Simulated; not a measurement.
Abridged output of a molecular run:

```
Functional definition: HF
1086 factors; integrals over basis functions are off by at most 1.3e-3 eV
mean field evaluation 1: about -11733.4020 eV, gradient 5.0e1 eV
mean field evaluation 2: about -11733.5665 eV, gradient 5.0e1 eV
mean field evaluation 4: about -11738.2430 eV, gradient 3.5e0 eV
mean field evaluation 8: about -11738.3170 eV, gradient 5.5e-1 eV
mean field evaluation 16: about -11738.3192 eV, gradient 1.8e-6 eV
mean field -11738.31921108 eV, -431.3752744888 hartree, gradient 1.8e-6 eV, S^2 0.000000; 0 other end points of the search recorded, 0 dependent functions left out
8 core orbitals not correlated: weight in the atoms' cores, before any rotation towards them, 1.000 or more for the frozen orbitals, at most 0.000 for the correlated occupied ones
reference -11738.31921108 eV, -431.3752744888 hartree; 11, 11 occupied and 158, 158 virtual orbitals, 1086 factors
second order -19.09198195 eV of doubles, -0.00000000 eV of singles
cycle   1  -18.93430471 eV  change    1.6e-1 eV  update   1.1e-1
cycle   2  -19.44880160 eV  change   -5.1e-1 eV  update   3.5e-2
cycle   3  -19.59470271 eV  change   -1.5e-1 eV  update   1.9e-2
cycle   4  -19.57853550 eV  change    1.6e-2 eV  update   5.0e-3
cycle   5  -19.57678452 eV  change    1.8e-3 eV  update   2.5e-3
cycle   6  -19.57850172 eV  change   -1.7e-3 eV  update   8.3e-4
cycle   7  -19.57828083 eV  change    2.2e-4 eV  update   3.3e-4
cycle   8  -19.57808961 eV  change    1.9e-4 eV  update   1.1e-4
cycle   9  -19.57810095 eV  change   -1.1e-5 eV  update   4.6e-5
cycle  10  -19.57812081 eV  change   -2.0e-5 eV  update   1.9e-5
perturbative correction -0.77209337 eV, -0.0283739079 hartree
Total energy: -11758.66942526 eV, -432.1231310660 hartree
```

Its atoms:

```xyz
7

O    -1.647    0.570    1.648
C    -0.496    0.363    1.327
Al   -0.136   -0.119   -0.595
O     1.486   -0.405   -0.989
H     0.295    0.451    2.113
H    -1.310   -0.217   -1.646
H     1.808   -0.642   -1.857
```

Question: Which basis set was used?
A. cc-pV(Q+d)Z
B. def2-TZVPP
C. cc-pV(D+d)Z
D. def2-QZVPP

Answer: B. It gives 177 functions.

Question: Write the keys of the input that set method, charge and spin (a neutral closed shell needs none for the last two).

Answer: 
```yaml
correlation: {method: ccsd_t}
```

Wall time of a run on this molecule (7 atoms): CCSD(T)/def2-TZVPP single point, 39 s. It ran on 2 threads of Arm Neoverse V1. The host was shared, so the time is rough. The program was a development build.
